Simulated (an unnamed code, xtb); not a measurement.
## Relative energy of two isomers of C6H9S2+

Structure I is `CC[c+]1scc(C)s1`, a singlet and structure II is `CC(C)[c+]1sccs1`, a singlet. Both are isolated ions in the gas phase, relaxed with PBE-D3(BJ)/def2-SVP; the shapes shown needn't be the lowest conformers.

I (Å):

```csv
atom,x (Å),y (Å),z (Å)
C,0.0095,3.7610,0.2092
C,0.8913,2.6869,-0.4317
C,0.3848,1.2867,-0.2758
C,0.1401,-1.2670,-0.2293
C,-1.1164,-0.8100,0.0805
C,-2.3298,-1.6329,0.3769
S,1.3676,-0.0850,-0.5154
S,-1.2356,0.9388,0.1249
H,0.4570,4.7583,0.0402
H,-0.0849,3.6118,1.3030
H,-1.0059,3.7793,-0.2371
H,0.9924,2.8763,-1.5264
H,1.9289,2.7264,-0.0347
H,0.4222,-2.3281,-0.2990
H,-3.1453,-1.4225,-0.3448
H,-2.0803,-2.7080,0.3129
H,-2.7174,-1.4265,1.3954
```

II (Å):

```yaml
atoms:
  - { symbol: C, position_ang: [0.5226, -0.4682, -1.1139] }
  - { symbol: C, position_ang: [0.5773, 1.0721, -1.0219] }
  - { symbol: C, position_ang: [1.2365, 1.7095, -2.2637] }
  - { symbol: C, position_ang: [-0.7975, 1.6378, -0.8019] }
  - { symbol: C, position_ang: [-2.8609, 2.8169, 0.1745] }
  - { symbol: C, position_ang: [-3.2610, 2.3236, -1.0349] }
  - { symbol: S, position_ang: [-1.2146, 2.5006, 0.6051] }
  - { symbol: S, position_ang: [-2.0615, 1.4644, -1.9398] }
  - { symbol: H, position_ang: [1.5538, -0.8607, -1.2044] }
  - { symbol: H, position_ang: [-0.0449, -0.7949, -2.0092] }
  - { symbol: H, position_ang: [0.0577, -0.9187, -0.2160] }
  - { symbol: H, position_ang: [1.1722, 1.3503, -0.1251] }
  - { symbol: H, position_ang: [2.2709, 1.3266, -2.3594] }
  - { symbol: H, position_ang: [0.6883, 1.4401, -3.1897] }
  - { symbol: H, position_ang: [1.2810, 2.8128, -2.1866] }
  - { symbol: H, position_ang: [-3.4910, 3.3852, 0.8752] }
  - { symbol: H, position_ang: [-4.2671, 2.4294, -1.4680] }
```

Task: Estimate E(II) − E(I) at the level CCSD(T)/def2-SVP + ΔMP2/def2-TZVPP.

Result: Calculated at CCSD(T)/def2-SVP + ΔMP2/def2-TZVPP: E(II) − E(I) = +3.2 kcal/mol, so structure I lies lower.

The same difference at several levels:

```csv
level,geometry,E(II) − E(I) (kcal/mol),departure from the last row (kcal/mol),"job, with rough time for the two"
PBE-D3(BJ)/def2-SVP,PBE-D3(BJ)/def2-SVP,+5.9,+2.7,"optimisation, 99 s"
HF/def2-SVP,PBE-D3(BJ)/def2-SVP,+5.1,+1.9,part of the CCSD(T) run
MP2/def2-SVP,PBE-D3(BJ)/def2-SVP,+3.5,+0.3,part of the CCSD(T) run
CCSD(T)/def2-SVP,PBE-D3(BJ)/def2-SVP,+3.5,+0.3,single point
CCSD(T)/def2-SVP + ΔMP2/def2-TZVPP,PBE-D3(BJ)/def2-SVP,+3.2,,"single point, 2.5 min"
```

As drawn, both hold the same kinds of bond in the same numbers.

The levels shown agree on the order. The largest departure from CCSD(T)/def2-SVP + ΔMP2/def2-TZVPP is that of PBE-D3(BJ)/def2-SVP, 2.7 kcal/mol. A small imaginary or near-zero mode remains, so no thermal terms are given. Levels run at GFN2-xTB geometries aren't shown. The last row adds to CCSD(T) the change of the MP2 difference between the two basis sets, here −0.3 kcal/mol.

The correlated steps freeze 16 core orbitals. Codes used: unnamed code, xtb 6.7.1; the last row on 4 threads of Arm Neoverse V1 on a shared host.

Wall time of the runs with 17 atoms in the input: unnamed code (10 runs), 0.28 to 89 s each. They ran on 4 threads of Arm Neoverse V1. Each time covers all that its run computed. The machines were shared with other jobs. The unnamed code was a development build.
